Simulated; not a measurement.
Q: Coherent X-ray form factor from a spherical all-electron density. Calculated with a radial shooting solver on a logarithmic mesh with Libxc functionals: non-relativistic Kohn-Sham, PBE, spin-polarised, spherical densities, point nucleus.

sin(theta)/lambda (1/angstrom),f0 (electrons)
0.05,99.112
0.1,96.586
0.15,92.795
0.2,88.217
0.25,83.311
0.3,78.431
0.4,69.500
0.5,61.995
0.6,55.742
0.8,46.071
1,39.225
1.25,33.085
1.5,28.151
2,20.138

The species is in the configuration that NIST lists as its ground one. Which atom or ion scatters so?

A: The lawrencium ion Lr3+, [Rn] 5f14. Extrapolating in s^2 from the first two rows gives f0(0) = 100.0, near the electron count 100; among species with that count, the fall with angle is slower the higher Z, and the table is that of Z = 103; from so few rows the species is fixed only to a neighbour or two.

Timing: the calculation behind this took 0.29 s of wall time on one thread (processor not recorded).
